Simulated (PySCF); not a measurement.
Members of one series of related molecules.

All values: CAM-B3LYP/def2-SVPD (PySCF) at PBE0-D3(BJ)/def2-SVP geometries, gas phase, one conformer each. Core orbitals are frozen in the response; Δα² is half the sum of the squared differences of the principal polarisabilities.

(1) Rank by polarisability anisotropy Δα, lowest first.
A. `[CH2:1]=[C:2]([O:3][SiH3:4])[CH:5]([Cl:6])[Cl:7]` with C1–C2–O3–Si4 18°, C1–C2–C5–Cl6 -111°
B. `[CH2:1]=[C:2]([O:3][SiH3:4])[CH:5]1[CH2:6][CH2:7]1` with C1–C2–O3–Si4 0°, C1–C2–C5–C6 34°
C. `[CH2:1]=[N:2][C:3](=[CH2:4])[O:5][SiH3:6]` with C1–N2–C3–C4 40°, N2–C3–O5–Si6 -10°

(2) Rank by HOMO energy, highest first.
A. `C=C(CF)O[SiH3]`
B. `C=C(O[SiH3])C(F)(F)F`
C. `C=C(O[SiH3])C(Cl)Cl`
D. `C=C(O[SiH3])C1CC1`
E. `C=NC(=C)O[SiH3]`

(3) Rank by dipole moment, highest first.
A. `[CH2:1]=[C:2]([O:3][SiH3:4])[CH:5]([Cl:6])[Cl:7]` with C1–C2–O3–Si4 18°, C1–C2–C5–Cl6 -111°
B. `[CH2:1]=[C:2]([O:3][SiH3:4])[CH:5]1[CH2:6][CH2:7]1` with C1–C2–O3–Si4 0°, C1–C2–C5–C6 34°
C. `[CH2:1]=[C:2]([O:3][SiH3:4])[C:5]([F:6])([F:7])[F:8]` with C1–C2–O3–Si4 139°
D. `[CH2:1]=[C:2]([CH2:3][F:4])[O:5][SiH3:6]` with C1–C2–C3–F4 -1°, C1–C2–O5–Si6 -175°

Answers

(1) B (3.77 Å³), A (4.07 Å³), C (4.75 Å³).

(2) D (-7.84 eV), E (-7.97 eV), A (-8.24 eV), C (-8.79 eV), B (-9.05 eV).

(3) A (2.30 D), D (2.03 D), C (1.46 D), B (0.23 D).

All values together:

```tsv
SMILES	formula	μ (D)	HOMO (eV)	LUMO (eV)	α (Å³)	Δα (Å³)	electrons	α per electron (Å³)	ΔSCF removal energy (eV)
C=NC(=C)O[SiH3]	C3H7NOSi	2.26	-7.97	-0.46	11.51	4.75	54	0.213	8.70
C=C(O[SiH3])C(F)(F)F	C3H5F3OSi	1.46	-9.05	0.56	10.37	3.73	72	0.144	9.89
C=C(CF)O[SiH3]	C3H7FOSi	2.03	-8.24	0.83	10.32	4.17	56	0.184	9.07
C=C(O[SiH3])C(Cl)Cl	C3H6Cl2OSi	2.30	-8.79	0.33	13.95	4.07	80	0.174	9.48
C=C(O[SiH3])C1CC1	C5H10OSi	0.23	-7.84	1.15	13.05	3.77	62	0.211	8.51
```

Conformers: `[CH2:1]=[N:2][C:3](=[CH2:4])[O:5][SiH3:6]` with C1–N2–C3–C4 40°, N2–C3–O5–Si6 -10°; `[CH2:1]=[C:2]([O:3][SiH3:4])[C:5]([F:6])([F:7])[F:8]` with C1–C2–O3–Si4 139°; `[CH2:1]=[C:2]([CH2:3][F:4])[O:5][SiH3:6]` with C1–C2–C3–F4 -1°, C1–C2–O5–Si6 -175°; `[CH2:1]=[C:2]([O:3][SiH3:4])[CH:5]([Cl:6])[Cl:7]` with C1–C2–O3–Si4 18°, C1–C2–C5–Cl6 -111°; `[CH2:1]=[C:2]([O:3][SiH3:4])[CH:5]1[CH2:6][CH2:7]1` with C1–C2–O3–Si4 0°, C1–C2–C5–C6 34°.

**Question.** By how much does the ΔSCF value exceed −ε(HOMO) over the species that have both?

**Answer.** By 0.67 to 0.84 eV, 0.75 eV on average, over 5 species.

Cost: 5 timed runs behind this (TDDFT CAM-B3LYP/def2-SVPD; inputs of 13 to 17 atoms) took 59 s to 2.5 min of wall time each (median 92 s), on one thread of various Arm Neoverse processors. The hosts were shared, so the times are rough.
